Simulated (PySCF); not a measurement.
Order these species by their calculated properties.

Each SMILES stands for a single optimised conformer of the isolated species, non-relativistic unless stated; the electronic structure was computed with PySCF and density fitting.

The conformers computed, where there is a choice (atom-mapped SMILES and torsion angles):
- `[CH3:1][O:2][CH2:3][P-:4][CH3:5]`: C1–O2–C3–P4 57°, O2–C3–P4–C5 177°
- `[CH3:1][C@H:2]([SH:3])[CH2:4][n+:5]1[cH:6][cH:7][o:8][cH:9]1`: C1–C2–C4–N5 180°, C2–C4–N5–C6 -84°, H–S3–C2–C1 -37°
- `[CH3:1][CH2:2][CH2:3][C:4]([F:5])=[C:6]([F:7])[F:8]`: C1–C2–C3–C4 -178°, C2–C3–C4–F5 71°
- `[F:1][CH2:2][C:3]([F:4])([F:5])[CH:6]1[CH2:7][CH2:8]1`: F1–C2–C3–F4 -166°, C2–C3–C6–C7 -157°
- `[CH2:1]=[CH:2][C:3]1=[CH:4][C@H:5]([CH2:6][Cl:7])[CH2:8][CH:9]=[CH:10]1`: C1–C2–C3–C4 -170°, C4–C5–C6–Cl7 173°
- `[CH3:1][SiH2:2][c:3]1[cH:4][cH:5][c:6]([Cl:7])[cH:8][n:9]1`: C1–Si2–C3–C4 170°
- `[CH3:1][C:2](=[O:3])[O:4][CH2:5][CH:6]1[CH2:7][CH2:8][CH2:9]1`: C1–C2–O4–C5 -179°, C2–O4–C5–C6 99°, O4–C5–C6–C7 -77°

The conformers of `CO[C@@H]1CCC[C@H](C)C1` and `C=C[C@@H](CF)[C@H](C)CN` aren't listed.

(1) Rank by smallest rotational constant, lowest first (GFN2-xTB).
A. `CCCC(F)=C(F)F`
B. `O(C[P-]C)C`
C. `C=CC1=C[C@H](CCl)CC=C1`
D. `FCC(F)(F)C1CC1`
E. `C[C@H](S)C[n+]1ccoc1`

(2) Rank by dipole moment, highest first (PBE0/pcSseg-1 at GFN2-xTB geometries).
A. `CCCC(F)=C(F)F`
B. `FCC(F)(F)C1CC1`
C. `C=CC1=C[C@H](CCl)CC=C1`
D. `C[SiH2]C1=NC=C(Cl)C=C1`

(3) Rank by HOMO–LUMO gap, lowest first (PBE0/pcSseg-1 at GFN2-xTB geometries).
A. `C1(CCC1)COC(=O)C`
B. `C1C(C1)C(CF)(F)F`
C. `[n+]1(ccoc1)C[C@H](C)S`
D. `C[SiH2]c1ccc(Cl)cn1`
E. `CC#CC1=CC=C[CH+]C1`

(4) Give the two extremes of that set in kcal/mol.

(5) Rank by HOMO energy, lowest first (PBE0/pcSseg-1 at GFN2-xTB geometries).
A. `CO[C@@H]1CCC[C@H](C)C1`
B. `C=C[C@@H](CF)[C@H](C)CN`
C. `CC(=O)OCC1CCC1`
D. `C[C@H](S)C[n+]1ccoc1`
E. `[C@@H]1(CCl)CC=CC(C=C)=C1`
F. `FCC(F)(F)C1CC1`

(6) By how much do the two ends of that ranking differ?

Answers

(1) C (0.522 GHz), E (0.763 GHz), A (0.889 GHz), D (1.402 GHz), B (1.872 GHz).

(2) A (2.11 D), C (1.72 D), B (1.56 D), D (1.28 D).

(3) E (3.67 eV), C (4.82 eV), D (6.26 eV), A (8.32 eV), B (10.33 eV).

(4) `CC#CC1=CC=C[CH+]C1`: 85 kcal/mol; `FCC(F)(F)C1CC1`: 238 kcal/mol.

(5) D (-10.90 eV), F (-8.83 eV), C (-7.89 eV), A (-7.11 eV), B (-6.92 eV), E (-6.38 eV).

(6) By 4.52 eV, between `C=CC1=C[C@H](CCl)CC=C1` and `C[C@H](S)C[n+]1ccoc1`.

Timing: 10 timed runs behind this (PBE0/pcSseg-1 NMR shielding; inputs of 13 to 25 atoms) needed 11 to 75 s of wall time each (median 34 s), on one thread of various AMD EPYC, Arm Neoverse and Intel Xeon processors (where recorded). Some hosts were shared with other jobs, which can slow a run.
